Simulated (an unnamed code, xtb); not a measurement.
## Relative energy of two isomers of C4H5N3O

Structure X: `NC(=O)C1=NCC=N1`, a singlet. Structure Y: `CC(=O)c1nc[nH]n1`, a singlet. Both are isolated molecules in the gas phase, relaxed with r2SCAN-D4/def2-SVP; each stands in its lowest conformer found.

**Question.** Estimate E(Y) − E(X) at the level CCSD(T)/def2-SVP + ΔMP2/def2-TZVPP.

**Answer.** Not settled: CCSD(T)/def2-SVP + ΔMP2/def2-TZVPP gives E(Y) − E(X) = +12.3 kJ/mol, but this leans on the basis-set step: CCSD(T) alone gives +2.5 kJ/mol.

How the difference moves with the method:

| level | geometry | E(Y) − E(X) (kJ/mol) | departure from the last row (kJ/mol) | job, with rough time for the two |
| --- | --- | --- | --- | --- |
| GFN2-xTB | GFN2-xTB | −27.2 | −39.6 | optimisation |
| HF/STO-3G | GFN2-xTB | −67.5 | −79.8 | single point, 0.38 s |
| r2SCAN-D4/def2-SVP//GFN2-xTB | GFN2-xTB | +2.2 | −10.1 | single point, 3.5 s |
| r2SCAN-D4/def2-SVP | r2SCAN-D4/def2-SVP | +2.0 | −10.3 | optimisation, 26 s |
| HF/def2-SVP | r2SCAN-D4/def2-SVP | +23.4 | +11.1 | part of the CCSD(T) run |
| MP2/def2-SVP | r2SCAN-D4/def2-SVP | −9.8 | −22.1 | part of the CCSD(T) run |
| CCSD(T)/def2-SVP | r2SCAN-D4/def2-SVP | +2.5 | −9.8 | single point |
| CCSD(T)/def2-SVP + ΔMP2/def2-TZVPP | r2SCAN-D4/def2-SVP | +12.3 |  | single point, 81 s |

As drawn, Y has 4 C∷N, 1 N∷N, 1 C–H in place of 3 C–N, 2 C=N, 1 N–H (∷ is an aromatic bond). Structure X has a 5-membered ring, Y a 5-membered ring (with an aromatic ring).

GFN2-xTB, HF/STO-3G, MP2/def2-SVP put the two in the other order. r2SCAN-D4/def2-SVP finds them nearly level. The largest departure from CCSD(T)/def2-SVP + ΔMP2/def2-TZVPP is that of HF/STO-3G, 79.8 kJ/mol. The last row adds to CCSD(T) the change of the MP2 difference between the two basis sets, here +9.8 kJ/mol.

With thermal terms from frequencies at re-optimised GFN2-xTB minima (ideal gas, soft modes damped towards free rotors, one conformer each, 298.15 K, 1 atm): the zero-point term adds +3.2 kJ/mol; ΔH is +15.7 and ΔG +14.1 kJ/mol.

The correlated steps freeze 8 core orbitals. Programs: unnamed code, xtb 6.7.1; the last row on 4 threads of Arm Neoverse V1 on a shared host.

Wall times with 13 atoms in the input: unnamed code (10 runs), 0.18 to 32 s each. They ran on 4 threads of Arm Neoverse V1. Each time covers all that its run computed. The machines were shared with other jobs. The unnamed code was a development build.
